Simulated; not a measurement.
Reactions of C₂H₆BFS (`BCC(F)S`).

Program: an electronic-structure code. Geometries: PBE0-D4/def2-TZVP. ΔE: electronic, gas phase. CBS: MP2 limit from def2 TZ/QZ plus the TZ coupled-cluster correction, frozen cores. This one scheme is used for every species. Functionals use def2-TZVPP. For As, Se outer-core shells are correlated without core-valence functions, which leaves a few kJ/mol of doubt a bond. Scalar relativity is left out up to krypton. Each species was taken in one conformer, which may not be the lowest. Close contacts that the SMILES don't draw, and that count in the energies: S···B 2.15 Å in `BCC(F)S`.

```tsv
reaction	CCSD(T)/CBS(def2) (kJ/mol)
`BCC(F)S` + `OC[AsH2]` → `B[AsH]CO` + `CC(F)S`	-21
`BCC(F)S` + `CC[SeH]` → `BC(C)[SeH]` + `CC(F)S`	?
`BCC(F)S` + `[CH2]1[NH][AlH]1` → `B[N]1[CH2][AlH]1` + `CC(F)S`	-132
`BCC(F)S` + `N[SiH3]` → `BCN[SiH3]` + `FCS`	65
`BCC(F)S` + NH₃ → `BCC(N)F` + H₂S	?
`BCC(F)S` + HCl → `BCC(F)Cl` + H₂S	14
```

**Question.** Fill in the missing values. (Estimate.)

**Answer.** The program gave: `BCC(F)S` + `CC[SeH]` → `BC(C)[SeH]` + `CC(F)S`: +7.1 kJ/mol; `BCC(F)S` + NH₃ → `BCC(N)F` + H₂S: -6.7 kJ/mol.

Largest T1 diagnostic: 0.015, for `[CH2]1[NH][AlH]1`.

Wall times of runs on species here (2 to 12 atoms): PBE0-D4/def2-TZVPP single point (16 runs), 0.2 to 7 s each; CCSD(T)/def2-TZVPP single point (16 runs), 0.25 s to 2.8 min each. They ran on 2 to 4 threads of various AMD EPYC, Arm Neoverse and Intel Xeon processors (where recorded). Some hosts were shared, so the times are rough. The program was a development build.
